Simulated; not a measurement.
## Loss of SiH4: C2H9NSi → C2H5N + SiH4

Species: C2H9NSi `CCN[SiH3]`, singlet; C2H5N (ethanimine) `[H]/N=C\C`, singlet; SiH4 (silane) `[SiH4]`, singlet. 

Shapes, held fixed at every level: PBE0-D4/def2-TZVP. Flexible molecules stand in one conformer, not always the lowest. Programs: an electronic-structure code. The zero-point and thermal change to 298 K, harmonic and unscaled (PBE0-D4/def2-TZVP), is -17.1 kJ/mol.

```
               level                    kind  ΔH(298 K) (kJ/mol)  less CCSD(T)/CBS estimate core time (sum over the molecules)
    SPW92/def2-TZVPP                     LDA              +165.5                      +31.6                               24 s
   PBE-D4/def2-TZVPP                     GGA              +127.4                       -6.5                               41 s
r2SCAN-D4/def2-TZVPP                meta-GGA              +134.6                       +0.7                               60 s
  wB97M-V/def2-TZVPP  range-separated hybrid              +134.6                       +0.7                            1.8 min
   B2PLYP/def2-TZVPP           double hybrid              +121.9                      -12.0                               59 s
       CCSD/def2-SVP   coupled cluster or CI              +118.6                      -15.3                                  –
CCSD(T)/CBS estimate   coupled cluster or CI              +133.9                        0.0                             21 min
```

The highest level, CCSD(T)/CBS estimate, gives ΔH(298 K) = +133.9 kJ/mol; the levels span +118.6 to +165.5. The column of differences is taken from that level and isn't an error. No measured value is set beside it here. The CBS estimate extrapolates MP2 from def2-TZVPP and def2-QZVPP and adds CCSD(T) − MP2 in the triple-zeta set, cores frozen. Core time is wall time times threads, on shared x86 and Arm servers, and rough.

Run times: 21 of the runs behind this (inputs of 5 to 13 atoms) needed 0.15 s to 5 min of wall time each (median 2.2 s), on 2 to 4 threads of AMD EPYC (where recorded). Of these: CCSD(T)/def2-SVP single point (3 runs), 0.15 to 14 s each; PBE-D4/def2-TZVPP single point (3 runs), 0.6 to 9.5 s each; r2SCAN-D4/def2-TZVPP single point (3 runs), 1.2 to 14 s each; wB97M-V/def2-TZVPP single point (3 runs), 2.2 to 24 s each; PBE0-D4/def2-TZVP vibrational analysis (3 runs), 9 s to 5 min each. This isn't a like-for-like benchmark. Some hosts were shared, so the times are rough. The program was a development build.
